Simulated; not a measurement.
C2H5NSi can be A, `[SiH3]C1=NC1`, or B, `NC1=C[SiH2]1`.

Program: an electronic-structure code. Geometries: PBE0-D4/def2-TZVP. ΔE: electronic, gas phase. CCSD(T)/CBS is the MP2 limit (def2-TZVPP, def2-QZVPP) plus CCSD(T) − MP2 in def2-TZVPP, frozen cores. Functionals use def2-TZVPP. B3LYP here is the variant with VWN-RPA as its local correlation; programs differ in this. Each species was taken in one conformer, which may not be the lowest.

A:

```xyz
9

Si   -0.950    0.903   -0.775
C     0.293    0.047    0.309
N     1.132    0.282    1.214
C     0.997   -1.148    0.770
H    -0.568    0.653   -2.186
H    -2.278    0.298   -0.505
H    -0.959    2.354   -0.477
H     1.817   -1.558    0.188
H     0.516   -1.832    1.463
```

B:

```xyz
9

N     0.216    0.934   -1.390
C    -0.032    0.206   -0.284
C    -1.089   -0.213    0.434
Si    0.450   -0.720    1.196
H    -0.536    1.149   -2.023
H     1.139    0.926   -1.783
H    -2.166   -0.137    0.365
H     0.986   -2.104    1.100
H     1.032   -0.041    2.384
```

Q: Which is lower in electronic energy at CCSD(T)/CBS, and by how much? (An estimate is asked.)

A: the program gave: B, by 10.0 kcal/mol.

Q: Give E(B) − E(A) in kcal/mol with BLYP-D4, B3LYP-D4, LDA (SPW92), B3LYP, MP2/def2-TZVPP, r2SCAN-D4, CCSD/def2-TZVPP. (Estimate.)

A: the program gave: BLYP-D4 -9.9, B3LYP-D4 -11.3, LDA (SPW92) -19.7, B3LYP -10.9, MP2/def2-TZVPP -9.5, r2SCAN-D4 -13.3, CCSD/def2-TZVPP -8.2. None reverses the order clearly.

Q: Does the order hold for the free energy at 298.15 K (harmonic terms from PBE0-D4)? (Estimate.)

A: The calculation gave: Yes: G(B) − G(A) = -7.2 kcal/mol, for one conformer each.

Largest T1 diagnostic: 0.013.

From r2SCAN to r2SCAN0 (25 % exact exchange), in def2-TZVPP and without D4, E(B) − E(A) moves by −1.0 kcal/mol. Leaving LDA and LC-ωPBE aside and taking each functional with its dispersion term where it has one, the values, not all of them listed here, spread over 4.8 kcal/mol, from r2SCAN0-D4 to ωB97X-V. LDA lies −6.8 kcal/mol from PBE without D4.

Wall times of runs on species here (9 atoms): BLYP-D4/def2-TZVPP single point (2 runs), 1.2 to 2.2 s each; PBE0-D4/def2-TZVPP single point (2 runs), 1.7 to 3 s each; r2SCAN0-D4/def2-TZVPP single point (2 runs), 2.5 to 5.5 s each; wB97X-V/def2-TZVPP single point (2 runs), 4.1 to 8.5 s each; PBE0-D4/def2-TZVP relaxation (2 runs), 11 to 26 s each; PBE0-D4/def2-TZVP vibrational analysis (2 runs), 68 s to 2 min each. They ran on 2 threads of Arm Neoverse V1 or Intel Xeon 6975P-C. The hosts were shared with other jobs. The program was a development build.
